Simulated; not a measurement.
## What each rung costs, and what it gives

Saddle point of CH6AlNS, singlet (CH₆AlNS ([CH3][NH][AlH][SH]) → CH₅N ([CH3][NH2]) + AlHS ([AlH][S]) (still joined by a long Al–N bond); bonds formed: N2–H5; bonds broken: S4–H5; bonds weakened to dative contacts: Al1–N2), PBE0-D4/def2-TZVP structure:

```json
{"atom": "Al1", "x (Å)": "-1.5543", "y (Å)": "0.6120", "z (Å)": "0.1316"}
{"atom": "N2", "x (Å)": "0.3271", "y (Å)": "0.4426", "z (Å)": "0.0924"}
{"atom": "C3", "x (Å)": "1.0104", "y (Å)": "-0.8371", "z (Å)": "0.2446"}
{"atom": "S4", "x (Å)": "-1.6125", "y (Å)": "0.9697", "z (Å)": "-1.9389"}
{"atom": "H5", "x (Å)": "-0.1745", "y (Å)": "0.7248", "z (Å)": "-1.2030"}
{"atom": "H6", "x (Å)": "-2.4522", "y (Å)": "0.4475", "z (Å)": "1.4152"}
{"atom": "H7", "x (Å)": "0.8938", "y (Å)": "1.2038", "z (Å)": "0.4483"}
{"atom": "H8", "x (Å)": "2.0234", "y (Å)": "-0.7959", "z (Å)": "-0.1631"}
{"atom": "H9", "x (Å)": "1.0730", "y (Å)": "-1.1643", "z (Å)": "1.2876"}
{"atom": "H10", "x (Å)": "0.4658", "y (Å)": "-1.6031", "z (Å)": "-0.3147"}
```

Barriers are electronic and count from the start structure reached by relaxing down the imaginary mode.

Computed with an electronic-structure code (basis: as named in each row); correlated methods freeze the cores. B3LYP uses VWN-RPA correlation. Extrapolation: Hartree–Fock as exp(−7.88 √X), correlation as X^−2.97.

Times are rough, for one single point on 4 threads of a shared host (Arm Neoverse V1).

The estimate by CCSD(T) at an estimated basis limit (MP2 extrapolated from triple and quadruple zeta, plus CCSD(T) − MP2 in triple zeta) is 1.353 eV.

| method | basis | time (s) | barrier (eV) | method less estimate |
| --- | --- | --- | --- | --- |
| HF | STO-3G | under 1 | 2.863 | 1.510 |
| PBE-D4 | STO-3G | under 1 | 1.331 | -0.022 |
| SPW92 | def2-SVP | under 1 | 0.779 | -0.574 |
| B3LYP-D4 | 6-31G | under 1 | 1.164 | -0.189 |
| PBE-D4 | def2-SVP | under 1 | 0.959 | -0.393 |
| PBE0-D4 | def2-SVP | under 1 | 1.122 | -0.231 |
| SPW92 | def2-TZVPP | 1 | 0.879 | -0.473 |
| PBE-D4 | def2-TZVPP | 2 | 1.043 | -0.310 |
| BLYP-D4 | def2-TZVPP | 2 | 1.197 | -0.156 |
| CCSD(T) | def2-SVP | 2 | 1.378 | 0.026 |
| B3LYP-D4 | def2-TZVPP | 2 | 1.314 | -0.039 |
| BHLYP-D4 | def2-TZVPP | 2 | 1.505 | 0.153 |
| PBE0-D4 | def2-TZVPP | 2 | 1.196 | -0.157 |
| CAM-B3LYP-D4 | def2-TZVPP | 2 | 1.403 | 0.050 |
| r2SCAN-D4 | def2-TZVPP | 3 | 1.159 | -0.194 |
| r2SCAN0-D4 | def2-TZVPP | 4 | 1.265 | -0.088 |
| RPA on PBE | def2-TZVPP | 4 | 1.386 | 0.034 |
| wB97M-V | def2-SVP | 4 | 1.278 | -0.074 |
| B2PLYP | def2-TZVPP | 4 | 1.338 | -0.015 |
| PBE-QIDH | def2-TZVPP | 4 | 1.298 | -0.055 |
| wB97X-V | def2-TZVPP | 6 | 1.408 | 0.055 |
| wB97M-V | def2-TZVPP | 7 | 1.363 | 0.010 |
| B97M-V | def2-TZVPP | 8 | 1.298 | -0.054 |
| MP2 | def2-QZVPP | 18 | 1.274 | -0.079 |
| CCSD(T) | def2-TZVPP | 59 | 1.387 | 0.034 |

All methods are single points on the PBE0-D4 structures.

No T1 diagnostic of these runs exceeds 0.016.

Labels in which every atom is bracketed show which atoms are joined, not bond orders.
